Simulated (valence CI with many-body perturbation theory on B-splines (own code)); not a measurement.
# Mc100+: key properties

Level of theory: relativistic CI+MBPT: five valence electrons over a frozen Dirac-Fock core [Ne], a basis of 11 s, 11 p, 10 d, 8 f, 5 g, 2 h functions for each j, with the one-electron correlation potential Σ1 (screened to all orders), the two-electron term Σ2, the three-electron term Σ3, Breit, model QED; selected single and double excitations, second order for the rest, scaled by the run's own slope (own B-spline code, finite nucleus).

The last digits are not significant, and no measured levels were compared; by estimate large intervals hold to a few tenths of a per cent, small ones and those within an open d or f shell to about a per cent. Among the levels kept, up to 4000 cm⁻¹ of a level comes from second order outside the variational space, and about a tenth of that is noise between levels of different J, which matters for small intervals. The start configuration was taken from a lighter ion of the sequence.

Levels are named by their leading jj configuration (3d3/2^4 stands for four electrons in 3d with j = 3/2), which in mixed levels can hold well under half, so a name can repeat and another be missing.

Rates and lifetimes use the calculated energies. Strong lines usually hold to 10 to 20 %, long lifetimes can be off by a factor of two.

Question: What is the ground level?

Answer: (3s^2 3p1/2^2 3p3/2) J=3/2, composition 50 % 3s2 3p3 2P° + 28 % 3s2 3p3 2D° + 23 % 3s2 3p3 4S°, g = 1.301.

Question: Name the longest-lived excited levels whose lifetime is computed, and their main decay.

Answer: (3s^2 3p1/2 3p3/2 3d5/2) J=9/2 at 36227 × 10³ cm⁻¹ lives 29.6 ps, mostly by E2 to (3s^2 3p1/2^2 3d5/2) J=5/2; (3s^2 3p1/2^2 3d3/2) J=3/2 at 3310.7 × 10³ cm⁻¹ lives 28.2 ps, mostly by E1 to (3s^2 3p1/2^2 3p3/2) J=3/2; (3s^2 3p1/2 3p3/2 3d3/2) J=7/2 at 31260 × 10³ cm⁻¹ lives 22.3 ps, mostly by E2 to (3s^2 3p1/2^2 3d3/2) J=3/2.

Question: Among levels below 69875 × 10³ cm⁻¹, which E1 lines absorb most strongly from the ground level?

Answer: to (3s^2 3p1/2 3p3/2 3d3/2) J=3/2 at 0.3120 nm, f = 0.836; to (3s^2 3p1/2 3p3/2 3d3/2) J=5/2 at 0.3146 nm, f = 0.581; to (3s^2 3p1/2^2 4d5/2) J=5/2 at 0.1526 nm, f = 0.385.

Question: How well does LS coupling describe the low levels?

Answer: Among the lowest 20 levels the leading LS term, summed over configurations, holds 50 % on average. For single configurations the figures are 47 % in LS and 91 % in jj coupling. Terms mix most in the J = 3/2 level at 31204 × 10³ cm⁻¹, where the leading one holds 26 %.

Question: Where does the other parity begin?

Answer: At (3s^2 3p1/2^2 3d3/2) J=3/2, 3310.7 × 10³ cm⁻¹.

Timing: the calculation behind this needed 2.8 min (wall time) on one thread of Arm Neoverse V1. The host was shared with other jobs.
